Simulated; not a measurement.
Results of a calculation; reference values are marked as such.
Valence configurations of Md II (all share [Rn]). Code: a radial shooting solver on a logarithmic mesh with Libxc functionals. Model: scalar-relativistic Kohn-Sham, r2SCAN, spin-polarised, spherical densities, finite nucleus; open shells are filled with parallel spins first (spin-orbit coupling, left out, can overturn this in heavy ions); meta-GGA in the generalised Kohn-Sham scheme; Fermi nuclear charge, rms radius 5.89 fm (estimated from 0.836 A^(1/3) + 0.57 fm). Energies are relative to 5f13 7s1; eigenvalues in eV for spin up.

5f13 7s1: E (eV) 0.000; moment (Bohr magnetons) 2; e(5f) -12.784; e(7s) -10.128
5f12.5 7s1 7p0.5: E (eV) 4.013; moment (Bohr magnetons) 3; e(5f) -16.937; e(7p) -6.390; e(7s) -11.569
5f12 7s1 7p1: E (eV) 9.370; moment (Bohr magnetons) 4; e(5f) -21.157; e(7p) -7.307; e(7s) -12.898
5f11 6d1 7s1 7p1: E (eV) 20.269; moment (Bohr magnetons) 6; e(5f) -26.553; e(6d) -11.587; e(7p) -7.680; e(7s) -13.943
5f13 7p1: E (eV) 4.562; moment (Bohr magnetons) 2; e(5f) -14.614; e(7p) -6.333
5f11 7s1 7p2: E (eV) 24.512; moment (Bohr magnetons) 6; e(5f) -29.786; e(7p) -8.864; e(7s) -15.395
5f11 6d1 7p2: E (eV) 26.427; moment (Bohr magnetons) 6; e(5f) -28.205; e(6d) -12.615; e(7p) -8.418
5f14: E (eV) -0.528; moment (Bohr magnetons) 0; e(5f) -6.807
5f12 7s2: E (eV) 5.050; moment (Bohr magnetons) 2; e(5f) -19.529; e(7s) -11.306
5f11 7s1.5 7p1.5: E (eV) 22.511; moment (Bohr magnetons) 5; e(5f) -29.140; e(7p) -8.446; e(7s) -14.783

NIST lists [Rn] 5f13 7s1 as the ground configuration; this level of theory puts 5f14 lower, by 0.528 eV. The energies are those of spherical high-spin densities, not of single terms.

Cost: 10 timed runs behind this took 0.31 to 0.34 s of wall time each (median 0.33 s), on one thread (processor not recorded).
